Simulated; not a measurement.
Reaction (ligand exchange at a Zn–C bond): `F[C@H]1C[C@@H]1[ZnH]` + H–F → `[F][ZnH]` + `FC1CC1`

Gas-phase electronic energies from the program, PBE0-D4/def2-TZVP geometries. CCSD(T)/CBS is the MP2 limit (def2-TZVPP, def2-QZVPP) plus CCSD(T) − MP2 in def2-TZVPP, frozen cores. This one scheme is used for every species. Functionals use def2-TZVPP. B3LYP here is the variant with VWN-RPA as its local correlation; programs differ in this. HSE06 is defined as in plane-wave codes. Scalar relativity is left out up to krypton.

| level | ΔE (kJ/mol) | difference from CCSD(T)/CBS |
| --- | --- | --- |
| LDA (SPW92) | -94.5 | 8.4 |
| PBE-D4 | -99.8 | 3.1 |
| revPBE-D4 | -97.3 | 5.6 |
| BLYP-D4 | -109.3 | -6.4 |
| r2SCAN-D4 | -109.2 | -6.3 |
| B97M-V | -115.5 | -12.6 |
| PBE0-D4 | -99.8 | 3.1 |
| r2SCANh-D4 | -108.1 | -5.2 |
| r2SCAN0-D4 | -106.9 | -4.0 |
| HSE06-D4 | -99.6 | 3.3 |
| BHLYP-D4 | -113.9 | -11.0 |
| CAM-B3LYP-D4 | -114.6 | -11.7 |
| ωB97X-V | -111.5 | -8.6 |
| ωB97M-V | -106.1 | -3.2 |
| B2PLYP | -110.7 | -7.8 |
| PBE-QIDH | -100.8 | 2.1 |
| PBE | -104.0 | -1.1 |
| revPBE | -106.2 | -3.3 |
| r2SCAN | -110.3 | -7.4 |
| PBE0 | -103.6 | -0.7 |
| B3LYP | -116.3 | -13.4 |
| r2SCANh | -109.3 | -6.4 |
| r2SCAN0 | -108.3 | -5.4 |
| HSE06 | -103.2 | -0.3 |
| BHLYP | -120.1 | -17.2 |
| LC-ωPBE | -111.1 | -8.2 |
| RPA@PBE/def2-TZVPP | -97.7 | 5.2 |
| CCSD/def2-SVP | -107.9 | -5.0 |
| CCSD(T)/def2-SVP | -103.2 | -0.3 |
| HF/def2-TZVPP | -132.3 | -29.4 |
| MP2/def2-TZVPP | -92.7 | 10.2 |
| SCS-MP2/def2-TZVPP | -101.9 | 1.0 |
| CCSD/def2-TZVPP | -103.8 | -0.9 |
| CCSD(T)/def2-TZVPP | -98.8 | 4.1 |
| HF/def2-QZVPP | -137.3 | -34.4 |
| MP2/def2-QZVPP | -96.8 | 6.1 |
| SCS-MP2/def2-QZVPP | -105.9 | -3.0 |
| HF/CBS(def2) | -138.0 | -35.1 |
| MP2/CBS(def2) | -96.9 | 6.0 |
| CCSD/CBS(def2) | -108.0 | -5.1 |
| CCSD(T)/CBS | -102.9 | 0 |

Largest T1 diagnostic among the species: 0.018.

Leaving LDA and LC-ωPBE aside and taking each functional with its dispersion term where it has one, the values spread over 18.2 kJ/mol, from B97M-V to revPBE-D4. LDA lies +9.5 kJ/mol from PBE without D4. In def2-TZVPP, CCSD(T) changes the Hartree–Fock value by +33.5 kJ/mol (the triples alone add +5.1 kJ/mol) and MP2 changes it by +39.6 kJ/mol.

CCSD(T)/CBS has its own doubt, a few kJ/mol, so smaller differences from it don't rank the levels.

Wall times of runs on species here (2 to 10 atoms): CCSD(T)/def2-QZVPP single point, 0.75 s on 2 threads; PBE-D4/def2-TZVPP single point (4 runs), 0.2 to 2.6 s each on 2 to 4 threads; CAM-B3LYP-D4/def2-TZVPP single point (4 runs), 0.2 to 3.1 s each on 2 to 4 threads; HSE06-D4/def2-TZVPP single point, 2.8 s on 2 threads; wB97M-V/def2-TZVPP single point (4 runs), 0.55 to 11 s each on 2 to 4 threads; PBE0-D4/def2-TZVP vibrational analysis (4 runs), 1.2 s to 2.4 min each on 2 to 4 threads. They ran on AMD EPYC 7R13 or Intel Xeon at 2.6 GHz (where recorded). Some hosts were shared, and the program was a development build.
